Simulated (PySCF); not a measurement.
**Unknowns**

[PySCF 2.14.0 with density-fitted response routines: shieldings: GIAO PBE0/pcSseg-1; GFN2-xTB geometry; no solvent; relativity neglected; averaged over atoms made equivalent by symmetry, fast rotation or ring inversion; single conformer]

δ = σ(ref) − σ, references computed at the same level: 1H (σ = 31.72 ppm), 13C (σ = 186.93 ppm) vs TMS. Splittings of carbon signals by F and P are missing where no couplings were computed. Where no couplings were computed, multiplicities follow the n + 1 count of equivalent neighbours, and m marks all less simple cases (inequivalent or close neighbours, rings, F or P nearby). Shifts are as computed. Against solution values, carbons near 30 ppm lie about +3 ppm off and those near 130 ppm about +5 ppm. Of 1211 compounds with measured shifts, 218 miss one by over three times the rms of a fit or turn the order of signals round; such compounds aren't used in these exercises.

Question: C$_{6}$H$_{5}$FO$_{2}$. 1H NMR (500 MHz, computed): δ 6.50 (m, 1H), 5.78 (m, 1H), 5.78 (m, 1H), 5.39 (m, 1H), 5.38 (m, 1H). 13C{1H} NMR (computed): δ 163.3 (C), 135.7 (CH), 132.0 (CH), 128.7 (CH), 124.9 (C), 117.5 (CH2). Identify the compound.

Answer: `C=CC1=C(F)OC=CO1`. Rings plus π bonds: 4 (1 ring in the answer). 6 carbon signals for 6 carbons: no two carbons are equivalent. Carbon types of the structure: 2 × C, 3 × CH, 1 × CH2, which accounts for all hydrogens. δC 163.3, 135.7, 132.0, 124.9: alkene carbon bearing oxygen. δC 128.7: alkene CH; the olefinic region. δC 117.5: terminal =CH2 carbon; an sp2 carbon of a C=C bond. δH 5.78, 5.78: hydrogen on an alkene carbon bearing oxygen; attached to an sp2 carbon and in the plane of the double bond.

The shifts were computed for this structure.

Question: C$_{6}$H$_{4}$F$_{4}$. 1H NMR (500 MHz, computed): δ 4.33 (m, 1H), 2.24 (s, 3H). 13C{1H} NMR (computed): δ 161.6 (C), 135.2 (C), 130.4 (C), 116.4 (C), 73.2 (CH), 9.4 (CH3). Identify the compound.

Answer: `C1(F)=C(C)C/1=C/C(F)(F)F`. Rings plus π bonds: 3 (1 ring in the answer). 6 carbon signals for 6 carbons: no two carbons are equivalent. Carbon types of the structure: 4 × C, 1 × CH, 1 × CH3, which accounts for all hydrogens. δC 161.6, 130.4, 116.4: fully substituted alkene carbon; as expected for a trigonal carbon in a double bond. δC 135.2: CF3 carbon; 3 electronegative neighbours deshield it. δC 73.2: alkene CH. δH 2.24: hydrogen on an allylic methyl carbon; allylic position.

The data come from this structure; uniqueness wasn't tested.

Time and hardware: of two timed runs behind this (PBE0/pcSseg-1 NMR shielding; inputs of 14 atoms), the shorter took 23 s of wall time and the longer 33 s, on one thread of Arm Neoverse V1 (where recorded). Some hosts were shared with other jobs.
